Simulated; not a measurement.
Reaction (redistribution): `B[S][GaH][SiH3]` + `C=C[SiH2]O` → `O[SiH2][GaH][SiH3]` + `BSC=C`

Isolated molecules relaxed with PBE0-D4/def2-TZVP; ΔE leaves out vibrations. CCSD(T)/CBS is the MP2 limit (def2-TZVPP, def2-QZVPP) plus CCSD(T) − MP2 in def2-TZVPP, frozen cores. Functionals use def2-TZVPP. For Ga outer-core shells are correlated without core-valence functions, which leaves a few kJ/mol of doubt a bond. Scalar relativity is left out up to krypton. Each species was taken in one conformer, which may not be the lowest.

| level | ΔE (kJ/mol) |
| --- | --- |
| r2SCAN | 112.7 |
| PBE0 | 107.5 |

What does CCSD(T)/CBS give? (An estimate is asked.)

The program gave: +123.8 kJ/mol. The listed levels differ from it by -11.1, -16.3 kJ/mol.

Largest T1 diagnostic among the species: 0.014.

The D4 term adds +4.1 kJ/mol with B3LYP and +2.1 kJ/mol with PBE0; it sums over pairs of atoms, weighted by their polarisabilities, and B3LYP, whose exchange is more repulsive, gets the larger term. From PBE to PBE0 (25 % exact exchange), in def2-TZVPP and without D4, ΔE moves by +10.9 kJ/mol.

B3LYP here is the variant with VWN-RPA as its local correlation; programs differ in this.

CCSD(T)/CBS has its own doubt, a few kJ/mol and more with outer-core shells, so smaller differences from it don't rank the levels.

Wall-clock times of runs on species here (9 to 11 atoms): PBE0-D4/def2-TZVPP single point (4 runs), 2.6 to 7 s each on 2 to 4 threads; CCSD(T)/def2-TZVPP single point (4 runs), 13 s to 5.4 min each on 2 to 4 threads, plus one NVIDIA H100 GPU for one of the runs. They ran on various AMD EPYC and Arm Neoverse processors (where recorded). Some hosts and some GPUs were shared, and the program was a development build.
